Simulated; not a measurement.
Values are calculated unless marked as measured or tabulated.
Np0.25-, configuration [Rn] 5f3.25 6d1 7s2 7p1 (fractional occupations, a model configuration). Code: a radial shooting solver on a logarithmic mesh with Libxc functionals. Model: scalar-relativistic Kohn-Sham, r2SCAN, spin-unpolarised, spherical densities, finite nucleus; meta-GGA in the generalised Kohn-Sham scheme; Fermi nuclear charge, rms radius 5.7436 fm.

Unscreened Slater integrals over Kohn-Sham orbitals (hartree).

integral       value
F0(7p,7p)    0.16226
F2(7p,7p)   0.086800
F0(7p,6d)    0.19727
F2(7p,6d)   0.071937
G1(7p,6d)   0.048797
G3(7p,6d)   0.034565
F0(7p,7s)    0.18665
G1(7p,7s)    0.10219
F0(7p,5f)    0.21148
F2(7p,5f)   0.031858
G2(7p,5f)  0.0076828
G4(7p,5f)  0.0068485
F0(6d,6d)    0.31286
F2(6d,6d)    0.15991
F4(6d,6d)    0.10470
F0(6d,7s)    0.25938
G2(6d,7s)   0.095929
F0(6d,5f)    0.39331
F2(6d,5f)    0.12942
F4(6d,5f)   0.069433
G1(6d,5f)   0.078876
G3(6d,5f)   0.058007
G5(6d,5f)   0.043416
F0(7s,7s)    0.23229
F0(7s,5f)    0.29445
G3(7s,5f)   0.017808
F0(5f,5f)    0.68375
F2(5f,5f)    0.33690
F4(5f,5f)    0.21857
F6(5f,5f)    0.15990

Derived for the open shells (J is the average intra-shell exchange parameter used in DFT+U). 5f: F4/F2 = 0.649, F6/F2 = 0.475, J = (286 F2 + 195 F4 + 250 F6)/6435 = 0.02781 hartree. 6d: Racah B = F2/49 - 5 F4/441 = 0.002076 hartree, C = 35 F4/441 = 0.008309 hartree, C/B = 4.00, F4/F2 = 0.655, J = (F2 + F4)/14 = 0.01890 hartree. 7p: J = F2/5 = 0.01736 hartree.

Cost: the run behind this took 0.22 s (wall time) on one thread (processor not recorded).
